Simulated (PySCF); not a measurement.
Structure from NMR data

The spectra below were simulated for a compound C8H16.

1H NMR (600 MHz, computed): δ 5.21 (br s, 1H), 4.95 (br s, 1H), 1.82 (s, 3H), 1.35 (q, 2H), 1.09 (s, 6H), 0.80 (t, 3H).

13C{1H} NMR (computed): δ 161.0, 117.6, 41.3, 36.5, 29.8 (2C), 22.5, 11.1.

Calculated, not measured (PySCF): shielding tensors at PBE0/pcSseg-1 (GIAO), geometry from GFN2-xTB. Non-relativistic Hamiltonian, single conformer, rapidly exchanging positions averaged, isolated molecule.

Scale: TMS for 1H (σ = 31.72 ppm), 13C (σ = 186.93 ppm) (reference shieldings calculated alike).

Task: Choose the structure that fits.
A. C[C@@H]1CCC[C@H](C)C1
B. C[C@@H]1CCC[C@@H](C)C1
C. CC(C)=C(C)C(C)C
D. C=C(C)CC(C)(C)C
E. C=C(C)C(C)(C)CC
F. CCC1CCCCC1

Result: E. 

The formula gives 1 degree of unsaturation (no ring in the answer). 7 carbon signals for 8 carbons: some carbons are equivalent by symmetry or fast rotation. Carbon types of the structure: 2 × C, 2 × CH2, 4 × CH3, which accounts for all hydrogens. δC 161.0: fully substituted alkene carbon; an sp2 carbon of a C=C bond. δC 117.6: terminal =CH2 carbon; an sp2 carbon of a C=C bond. δC 22.5: allylic methyl carbon; a saturated carbon with 1 carbon neighbour and no heteroatom attached. δH 5.21, 4.95: hydrogen on a terminal =CH2 carbon; a vinylic proton, deshielded by the sp2 carbon and the C=C anisotropy. δH 1.82: hydrogen on an allylic methyl carbon; allylic position.

The others: CCC1CCCCC1 would give 6 carbon signals, not 7; CC(C)=C(C)C(C)C would give 5 signals for carbon-bound and other non-exchanging H, not 6; C[C@@H]1CCC[C@H](C)C1 would give 5 carbon signals, not 7; C[C@@H]1CCC[C@@H](C)C1 would give 5 carbon signals, not 7; C=C(C)CC(C)(C)C would give 6 carbon signals, not 7.

Shifts are as computed. Against solution values, carbons near 30 ppm lie about +3 ppm off and those near 130 ppm about +5 ppm. Of 1211 compounds with measured shifts, 218 miss one by over three times the rms of a fit or turn the order of signals round; such compounds aren't used in these exercises. Multiplicities follow the n + 1 count of equivalent neighbours, as no J values were calculated; m marks all less simple cases, F and P coupling included.

Run times: 6 timed runs behind this (PBE0/pcSseg-1 NMR shielding; inputs of 24 atoms) took 31 to 69 s of wall time each (median 42 s), on one thread (processor not recorded).
